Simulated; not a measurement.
Reactions of `O[SiH]([SiH3])Cl`.

Computed with an electronic-structure code on PBE0-D4/def2-TZVP structures; ΔE is electronic, products minus reactants. CBS: MP2 limit from def2 TZ/QZ plus the TZ coupled-cluster correction, frozen cores. This one scheme is used for every species. Functionals use def2-TZVPP. Elements past krypton have def2 core potentials. For Ge, Se, Sn outer-core shells are correlated without core-valence functions, which leaves a few kJ/mol of doubt a bond. Scalar relativity is left out up to krypton. One conformer a species, not always the lowest. Close contacts that the SMILES don't draw, and that count in the energies: H···Al 1.99 Å in `B[NH][AlH][Cl]`; Cl···B 2.33 Å in `B[Si](O)([SiH3])Cl`.

```csv
reaction,ωB97X-V (eV),PBE0-D4 (eV),CCSD(T)/CBS(def2) (eV)
`O[SiH]([SiH3])Cl` + `[BH2][SnH2][SiH3]` → `B[SiH](O)[SiH3]` + `[SiH3][SnH2][Cl]`,0.26,0.25,0.31
`O[SiH]([SiH3])Cl` + `[OH][GeH2][O][SiH](O)O` → `O[SiH](O)O[SiH](O)Cl` + `[OH][GeH2][SiH3]`,-0.85,-0.88,-0.90
`O[SiH]([SiH3])Cl` + `F[SiH2][SiH2]F` → `O[SiH](Cl)[SiH2]F` + `F[SiH2][SiH3]`,0.00,-0.01,0.00
`O[SiH]([SiH3])Cl` + `B[NH][AlH][Cl]` → `B[Si](O)([SiH3])Cl` + `[NH2][AlH][Cl]`,1.58,1.50,1.60
`O[SiH]([SiH3])Cl` + `[CH3][GeH2][C]#CF` → `FC#[C][GeH2][SiH3]` + `C[SiH](O)Cl`,-0.41,-0.42,-0.42
`O[SiH]([SiH3])Cl` + `C[NH][SnH2][O]C` → `CO[Si](O)([SiH3])Cl` + `C[NH][SnH3]`,-0.94,-0.97,-0.89
`O[SiH]([SiH3])Cl` + H₂Se → `O[SiH]([SiH3])[SeH]` + HCl,0.42,0.34,0.36
`O[SiH]([SiH3])Cl` + `BC` → `CB[SiH]([SiH3])Cl` + H₂O,1.09,0.93,1.05
`O[SiH]([SiH3])Cl` + acetaldehyde → `O=CC[SiH](O)Cl` + SiH₄,-0.14,-0.08,-0.16
`O[SiH]([SiH3])Cl` + `CC(C)[O][Al]([F])[Cl]` → `O[Si]([SiH3])(Cl)Cl` + `CC(C)[O][AlH][F]`,0.45,0.43,0.48
```

Largest T1 diagnostic: 0.014, for `CC=O`.

Wall-clock times of runs on species here (2 to 14 atoms): PBE0-D4/def2-TZVPP single point (31 runs), 0.2 to 6 s each on 2 to 4 threads, plus one NVIDIA H100 GPU for 6 of the runs; PBE0-D4/def2-TZVP vibrational analysis (21 runs), 0.8 s to 9.3 min each on 2 to 4 threads, plus one NVIDIA H100 GPU for one of the runs. They ran on various AMD EPYC, Arm Neoverse and Intel Xeon processors (where recorded). Some hosts and some GPUs were shared with other jobs. The program was a development build.
